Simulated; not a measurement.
CH9NOSi2 can be A, `N[SiH2]OC[SiH3]`, or B, `CN([SiH3])[SiH2]O`.

Program: an electronic-structure code. Geometries: PBE0-D4/def2-TZVP. ΔE: electronic, gas phase. CCSD(T)/CBS is the MP2 limit (def2-TZVPP, def2-QZVPP) plus CCSD(T) − MP2 in def2-TZVPP, frozen cores. DFT in def2-TZVPP. B3LYP here is the variant with VWN-RPA as its local correlation; programs differ in this. Each species was taken in one conformer, which may not be the lowest.

Problem. Which is lower in electronic energy at CCSD(T)/CBS, and by how much? (An estimate is asked.)

Solution. The program gave: B, by 86.2 kJ/mol.

Problem. Give E(B) − E(A) in kJ/mol with ωB97M-V, B3LYP, CCSD/def2-TZVPP, B2PLYP, B3LYP-D4, PBE0-D4, CCSD(T)/def2-TZVPP. (Best estimate.)

Solution. The calculation gave: ωB97M-V -81.4, B3LYP -73.7, CCSD/def2-TZVPP -84.7, B2PLYP -80.9, B3LYP-D4 -80.6, PBE0-D4 -80.4, CCSD(T)/def2-TZVPP -85.7. None reverses the order clearly.

Largest T1 diagnostic: 0.011.

The D4 term adds −6.9 kJ/mol with B3LYP and −3.7 kJ/mol with PBE0; it sums over pairs of atoms, weighted by their polarisabilities, and B3LYP, whose exchange is more repulsive, gets the larger term. From PBE to PBE0 (25 % exact exchange), in def2-TZVPP and without D4, E(B) − E(A) moves by −4.3 kJ/mol.

Wall-clock times of runs on species here: CCSD(T)/def2-TZVPP single point (2 runs), 11 s to 8.6 min each. They ran on 2 to 4 threads of AMD EPYC 7R13 or AMD EPYC 9R14, plus one NVIDIA H100 GPU for one of the runs. Shared hosts and GPUs; development build.
